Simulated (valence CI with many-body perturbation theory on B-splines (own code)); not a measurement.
Values are calculated unless marked as measured or tabulated.
# No LIV: magnetic and hyperfine properties of the levels

Level of theory: valence CI with perturbative core correlation (CI+MBPT): three valence electrons over a frozen Dirac-Fock core [Kr] 4d10, a basis of 7 s, 7 p, 7 d, 7 f, 4 g, 2 h functions for each j, with the one-electron correlation potential Σ1 (screened to all orders), the two-electron term Σ2, the three-electron term Σ3, Breit, model QED; selected single and double excitations, second order for the rest, scaled by the run's own slope (own B-spline code, finite nucleus).

The last digits are not significant, and no measured levels were compared; by estimate large intervals hold to a few tenths of a per cent, small ones and those within an open d or f shell to about a per cent. The list stops below the first excitations out of the core.

A/g_I is the dipole constant over the nuclear g factor μ/I (μ in nuclear magnetons, uniformly magnetised nucleus), B/Q the quadrupole constant per barn. Both hold the static response of the core; the bare values leave it out. Large factors of s and p1/2 electrons are usually good to 5 to 10 %; those of open d and f shells near neutrality can be off by tens of per cent, and small factors of p3/2, d and f electrons come from cancelling terms and can be off by a factor of two or in sign, in half-filled shells by more. B is blank for J = 1/2, where it vanishes, and for nearly pure S terms. Energies count from the lowest level.

Levels are named by their leading jj configuration (3d3/2^4 stands for four electrons in 3d with j = 3/2), which in mixed levels can hold well under half, so a name can repeat and another be missing. Letters in brackets count levels of one name in rising energy.

| Level | E (cm⁻¹) | g | A/g_I (MHz) | A/g_I bare | B/Q (MHz/b) | B/Q bare |
| --- | --- | --- | --- | --- | --- | --- |
| (4f5/2^3) J=9/2 | 0 | 0.814 | 20100 | 19700 | 2110 | 1940 |
| (4f5/2^3) J=3/2 | 69702 | 0.803 | 20200 | 19800 | -1090 | -1000 |
| (4f5/2^3) J=5/2 | 114960 | 0.805 | 20100 | 19700 | 1470 | 1360 |
| (4f5/2^2 4f7/2) J=11/2 [a] | 197200 | 0.975 | 14900 | 15200 | 6710 | 6000 |
| (4f5/2^2 4f7/2) J=9/2 [a] | 233200 | 0.989 | 15000 | 15300 | -6430 | -5900 |
| (4f5/2^2 4f7/2) J=13/2 | 258300 | 0.997 | 14700 | 15100 | 22500 | 20400 |
| (4f5/2^2 4f7/2) J=5/2 [a] | 260010 | 0.995 | 14000 | 14300 | -13300 | -12200 |
| (4f5/2^2 4f7/2) J=3/2 [a] | 262640 | 1.256 | 6690 | 8060 | -7680 | -7140 |
| (4f5/2^2 4f7/2) J=7/2 [a] | 263490 | 0.985 | 15000 | 15300 | -15300 | -14000 |
| (4f5/2^2 4f7/2) J=15/2 | 290750 | 1.013 | 14400 | 14900 | 38300 | 34700 |
| (4f5/2^2 4f7/2) J=7/2 [b] | 295540 | 1.061 | 11900 | 12400 | 6810 | 6030 |
| (4f5/2^2 4f7/2) J=1/2 | 315830 | 0.226 | 42600 | 40600 |  |  |
| (4f5/2^2 4f7/2) J=5/2 [b] | 315870 | 1.083 | 12100 | 12800 | 14800 | 13600 |
| (4f5/2^2 4f7/2) J=3/2 [b] | 316870 | 1.039 | 13800 | 14400 | 5040 | 4690 |
| (4f5/2^2 4f7/2) J=11/2 [b] | 318830 | 1.033 | 13400 | 13900 | 14900 | 13200 |
| (4f5/2^2 4f7/2) J=9/2 [b] | 344410 | 1.060 | 12400 | 13000 | 16500 | 14900 |
| (4f5/2 4f7/2^2) J=13/2 [a] | 422970 | 1.048 | 12100 | 12600 | 15000 | 13500 |
| (4f5/2^2 4f7/2) J=7/2 [c] | 447350 | 1.215 | 8070 | 9310 | 31200 | 28300 |
| (4f5/2 4f7/2^2) J=9/2 [a] | 459160 | 1.068 | 12300 | 13000 | -10000 | -9040 |
| (4f5/2 4f7/2^2) J=15/2 | 468010 | 1.073 | 11900 | 12500 | 27500 | 24800 |
| (4f5/2 4f7/2^2) J=11/2 [a] | 470110 | 1.092 | 10800 | 11400 | 2550 | 2090 |
| (4f5/2 4f7/2^2) J=7/2 [a] | 472880 | 1.074 | 11700 | 12200 | -11900 | -10800 |
| (4f5/2 4f7/2^2) J=3/2 [a] | 481760 | 1.284 | 3830 | 5040 | -2680 | -2340 |
| (4f5/2 4f7/2^2) J=5/2 [a] | 502840 | 1.167 | 8710 | 9650 | -16100 | -14600 |
| (4f5/2 4f7/2^2) J=9/2 [b] | 505040 | 1.099 | 10200 | 10800 | 10200 | 9180 |
| (4f5/2 4f7/2^2) J=1/2 | 520800 | 0.419 | 33800 | 32200 |  |  |
| (4f5/2 4f7/2^2) J=11/2 [b] | 521480 | 1.082 | 12000 | 12700 | 4660 | 4180 |
| (4f5/2 4f7/2^2) J=13/2 [b] | 527190 | 1.048 | 12800 | 13300 | 19300 | 17600 |
| (4f5/2 4f7/2^2) J=17/2 | 535390 | 1.050 | 12500 | 13000 | 51300 | 46500 |
| (4f5/2 4f7/2^2) J=3/2 [b] | 541000 | 0.999 | 14400 | 14700 | 13200 | 11900 |
| (4f5/2 4f7/2^2) J=5/2 [b] | 553700 | 0.973 | 16000 | 16300 | -1130 | -887 |
| (4f5/2 4f7/2^2) J=7/2 [b] | 575080 | 1.162 | 6590 | 7200 | 35900 | 32600 |
| (4f5/2 4f7/2^2) J=9/2 [c] | 596020 | 1.068 | 12600 | 13300 | 8710 | 8010 |
| (4f5/2 4f7/2^2) J=7/2 [c] | 619610 | 1.050 | 13700 | 14400 | 9940 | 9040 |
| (4f7/2^3) J=15/2 | 665060 | 1.097 | 10100 | 10700 | 23100 | 20900 |
| (4f5/2 4f7/2^2) J=5/2 [c] | 694820 | 1.008 | 15600 | 16200 | 30100 | 27200 |
| (4f7/2^3) J=9/2 | 696880 | 1.115 | 9950 | 10600 | -9830 | -8800 |
| (4f7/2^3) J=11/2 | 721090 | 1.119 | 9830 | 10500 | 4250 | 3860 |
| (4f7/2^3) J=3/2 | 724580 | 1.103 | 9990 | 10600 | -15900 | -14300 |
| (4f7/2^3) J=5/2 | 812220 | 0.996 | 12700 | 12800 | 29700 | 26800 |

Run time: the calculation behind this took 41 s on one thread of Intel Xeon at 2.3 GHz. The host was shared, so the time is rough.
